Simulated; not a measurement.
The numbers below are computed, except where a source is named.
Fractional charge and spin in the 7s shell of actinium: the spin-up occupation runs from 0 to 1 and the spin-down occupation from 0 to 1; the fullest corner is Ac+, [Rn] 7s(up 1, down 1). Code: a radial shooting solver on a logarithmic mesh with Libxc functionals. Model: scalar-relativistic Kohn-Sham, PBE, spin-polarised, spherical densities, finite nucleus; Fermi nuclear charge, rms radius of each element as measured or else 0.836 A^(1/3) + 0.57 fm. Energy (eV) minus the two flat planes that join the four corners (they meet along the diagonal where the two added fractions sum to one electron); zero is where a piecewise linear energy would lie.

| down \ up | 0 | 0.25 | 0.5 | 0.75 | 1 |
|---|---|---|---|---|---|
| 0 | 0.000 | -0.518 | -0.687 | -0.511 | 0.000 |
| 0.25 | -0.518 | -0.638 | -0.421 | 0.132 | -0.473 |
| 0.5 | -0.687 | -0.421 | 0.174 | -0.388 | -0.629 |
| 0.75 | -0.511 | 0.132 | -0.388 | -0.587 | -0.469 |
| 1 | 0.000 | -0.473 | -0.629 | -0.469 | 0.000 |

Corners above the fullest one (they belong to Ac2+ and the next ion): (up 1, down 0) 11.752 eV, (up 0, down 1) 11.752 eV, (up 0, down 0) 29.448 eV. With half an added electron in each spin the energy lies 0.174 eV from the planes (fractional-spin error, the static-correlation error of a stretched bond), and with half an added electron in spin up alone -0.687 eV (fractional-charge error). For a frontier s shell over closed shells the exact functional lies on the planes.

Run times: 15 timed runs behind this took 0.33 to 0.36 s of wall time each (median 0.34 s), on one thread (processor not recorded).
